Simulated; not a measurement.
All-electron atom: Sc2+ in [Ar] 3d1.

Method: Dirac Kohn-Sham, BP86, spin-unpolarised, spherical densities, finite nucleus; open shells fill j = l - 1/2 first; Fermi nuclear charge, rms radius 3.5459 fm; computed with a radial shooting solver on a logarithmic mesh with Libxc functionals.

Energy parts (eV):
part                      energy
total                 -20779.963
kinetic                20963.459
electron-nucleus      -49091.024
Hartree                 8405.959
exchange-correlation   -1058.357

Orbitals (lengths in bohr, moments of r in powers of bohr; r(max) is where P^2 peaks; r(90%) holds 90 % of the orbital's charge):
orbital,occ.,eigenvalue (eV),r(90%),r(max),<r^2>,<r^4>
1s1/2,2,-4414.165,0.130,0.04779,0.007172,0.0001325
2s1/2,2,-489.9102,0.534,0.2836,0.1395,0.03446
2p1/2,2,-406.9339,0.504,0.2308,0.1157,0.02779
2p3/2,4,-402.2874,0.508,0.2329,0.1175,0.02861
3s1/2,2,-70.4105,1.61,0.9262,1.329,2.856
3p1/2,2,-49.3158,1.78,0.9635,1.576,4.311
3p3/2,4,-48.8025,1.79,0.9697,1.597,4.424
3d3/2,1,-17.9315,2.63,1.076,3.056,21.12
3d5/2,0,-17.8950,2.63,1.078,3.068,21.27

The highest occupied level is 3d3/2 at -17.932 eV. Summed over all electrons, <r^2> = 16.25 bohr^2, which gives a Langevin (diamagnetic) susceptibility term of -12.9 x 10^-6 cm^3/mol.

Cost: the run behind this needed 0.08 s (wall time) on one thread (processor not recorded).
